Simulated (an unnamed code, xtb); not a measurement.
# Two structures of C3H6BClO

Structure X: a singlet given by its coordinates. Structure Y: `B[C@@H]1OC[C@H]1Cl`, a singlet. Both are isolated molecules in the gas phase, relaxed with PBE-D3(BJ)/def2-SVP; the shapes shown needn't be the lowest conformers.

X (Å):

```csv
atom,x (Å),y (Å),z (Å)
C,-0.0983,-0.1502,0.6724
C,0.4173,-1.1971,1.6569
C,0.3195,-1.1495,-0.4037
B,-1.2120,0.9414,0.7505
Cl,0.8646,1.4934,0.6647
O,0.8639,-2.0500,0.5829
H,-1.6349,1.2720,1.8403
H,-1.7355,1.3209,-0.2780
H,1.2356,-0.8808,2.3394
H,-0.3998,-1.6559,2.2629
H,-0.5523,-1.5817,-0.9500
H,1.0702,-0.8004,-1.1453
```

Close contacts (Å): C1–C2 1.53, C1–C3 1.53, C1–B4 1.56, C1–Cl5 1.90, C2–O6 1.44, C3–O6 1.44, B4–Cl5 2.15, C2–H9 1.11, C2–H10 1.12, C3–H11 1.12, C3–H12 1.11, B4–H7 1.21, B4–H8 1.21.

Y (Å):

| atom | x (Å) | y (Å) | z (Å) |
| --- | --- | --- | --- |
| C | -0.0538 | 0.1469 | 1.0390 |
| C | 0.9311 | -0.8822 | -0.4618 |
| C | -0.1300 | -1.3286 | 0.5563 |
| B | -1.3013 | 0.9622 | 1.4721 |
| Cl | 0.2752 | -2.6253 | 1.7150 |
| O | 0.6683 | 0.5034 | -0.1713 |
| H | -1.5423 | 2.0576 | 1.0065 |
| H | -2.0049 | 0.4926 | 2.3468 |
| H | 0.6240 | 0.1797 | 1.9433 |
| H | 1.9586 | -1.2015 | -0.1658 |
| H | 0.7525 | -1.1396 | -1.5278 |
| H | -1.1010 | -1.5951 | 0.0978 |

Energies in hartree; the thermal terms are from GFN2-xTB frequencies at re-optimised GFN2-xTB minima (ideal gas, soft modes damped towards free rotors, one conformer each, 298.15 K, 1 atm) and include the zero-point energy:

|  | X | Y |
| --- | --- | --- |
| E, CCSD(T)/def2-SVP | −676.652417 | −676.647196 |
| E, MP2/def2-SVP | −676.565998 | −676.561398 |
| E, MP2/def2-TZVPP | −677.187940 | −677.183396 |
| zero-point energy | 0.086762 | 0.084992 |
| H(298 K) − E | 0.093928 | 0.092688 |
| G(298 K) − E | 0.056593 | 0.053904 |

**Question.** Correct the CCSD(T) difference for the basis set by the MP2 change, then work out ΔE, ΔE₀, ΔH and ΔG for X → Y in kJ/mol (1 Eh = 2625.50 kJ/mol) and the equilibrium ratio [Y]/[X].

**Answer.** 1. Differences Y − X: CCSD(T) +0.005221, MP2 in the small set +0.004600, MP2 in the large set +0.004544 Eh.
2. ΔE = +0.005221 + (+0.004544 − (+0.004600)) = +0.005165 Eh = +13.56 kJ/mol.
3. ΔE₀ = ΔE + ΔZPE = +0.005165 + (−0.001770) Eh = +8.91 kJ/mol.
4. ΔH = ΔE + (−0.001240) Eh = +10.31 kJ/mol.
5. ΔG = ΔE + (−0.002689) Eh = +6.50 kJ/mol, so ΔS = (ΔH − ΔG)/T = +12.8 J/(mol K).
6. kT = 0.9442 mEh, so K = [Y]/[X] = exp(−ΔG/kT) = exp(−2.62) ≈ 0.073.

Structure X is favoured at this temperature. An error of 4 kJ/mol in ΔG would change K by a factor of 5. HF/STO-3G, HF/def2-SVP gave ΔE the other sign. Mirror images and further conformers aren't counted.

Other levels gave ΔE = +32.1 (GFN2-xTB); −24.9 (HF/STO-3G, GFN2-xTB geometries); +9.3 (r2SCAN-D4/def2-SVP, GFN2-xTB geometries); +23.7 (PBE-D3(BJ)/def2-SVP); −4.2 (HF/def2-SVP); +12.1 (MP2/def2-SVP); +13.7 (CCSD(T)/def2-SVP) kJ/mol. The correlated steps freeze 10 core orbitals. Programs: unnamed code, xtb 6.7.1.

Wall time of the runs with 12 atoms in the input: unnamed code (10 runs), 0.94 to 91 s each. They ran on 2 threads of AMD EPYC (Zen 3). The times give a sense of scale. The hosts were shared, and the unnamed code was a development build.
